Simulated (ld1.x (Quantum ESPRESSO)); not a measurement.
Scattering properties, PAW potential for Ho (Z = 67)

ld1.x (Quantum ESPRESSO) 7.5 input, shortened:

```
&input
   title='Ho', zed=67., rel=1, dft='PBE', iswitch=3,
   config='[Xe] 4f10 5d0 6s0 6p0'
 /
 &inputp
   pseudotype=3, lpaw=.true., tm=.true., lloc=-2, rcloc=2.35,
   nlcc=.true., new_core_ps=.true., rcore=0.60,
   which_augfun='BESSEL', rmatch_augfun=0.55
 /
8
6S  1  0   0.00   0.00  2.60  3.05  0.0
6S  1  0   0.00  -1.10  2.60  3.05  0.0
5P  2  1   6.00   0.00  1.85  2.05  0.0
6P  3  1   0.00   0.00  1.85  2.05  0.0
5D  3  2   0.00   0.00  0.65  0.70  0.0
5D  3  2   0.00   3.25  0.65  0.70  0.0
4F  4  3  10.00   0.00  1.05  1.40  0.0
4F  4  3   0.00  -0.55  1.05  1.40  0.0
 &test
   configts(1)='4f10 5p6 5d0 6s0 6p0'
 /
```

The phase is arctan(r·u′/u) with u = r·R(r), unwrapped; energies in Ry, scanned from -6 to 5 Ry. A pole is an energy at which the radial function vanishes at the test radius. The pseudo phase is shifted by a multiple of π to meet the all-electron one at the reference energy, and phase errors are pseudo minus all-electron; the curves can meet again beyond the range given. Levels narrower than the energy grid can be missing from the lists of poles.

Task: For each channel, where are the poles, and over which energies does the pseudopotential scatter like the atom?

Result:

```csv
channel,radius (bohr),reference energy (Ry),"poles, all-electron","poles, pseudo",unbroken range about the reference energy with phases within 0.05 rad,phase error 1 Ry above the reference energy (rad)
s,3.28,-1.72,"-5.89, -0.51","-0.51, 0.22, 4.70",-5.8 to 0.1,-0.000
p,3.28,-1.29,"-3.97, 0.58","-3.97, 0.58",below 3.0,-0.000
d,3.28,-1.83,"-1.55, 2.56","-1.55, 2.56",the whole range,+0.000
f,3.28,-2.58,"-2.57, 0.92","-2.57, 0.93",below 2.4,+0.000
```

The 5d radius (0.70 bohr) lies inside the outermost node of the all-electron wave (0.74 bohr), which a nodeless pseudo-wave cannot match soundly.

Phases in the s channel:

```csv
E (Ry),all-electron,pseudo
-6.00,1.394,-1.727
-5.48,-1.734,-1.740
-4.96,-1.753,-1.755
-4.44,-1.775,-1.776
-3.92,-1.806,-1.807
-3.40,-1.855,-1.856
-2.88,-1.950,-1.951
-2.36,-2.224,-2.224
-1.84,-3.599,-3.599
-1.32,-4.467,-4.467
-0.80,-4.657,-4.657
-0.28,-4.747,-4.749
0.24,-4.816,-7.911
0.76,-4.891,-8.021
1.28,-5.014,-8.140
1.80,-5.354,-8.467
2.32,-6.751,-9.945
2.84,-7.485,-10.672
3.36,-7.665,-10.843
3.88,-7.745,-10.921
4.40,-7.792,-10.971
4.92,-7.825,-11.013
```

Run time: the calculation behind this took 1.4 s of wall time on one thread (processor not recorded).
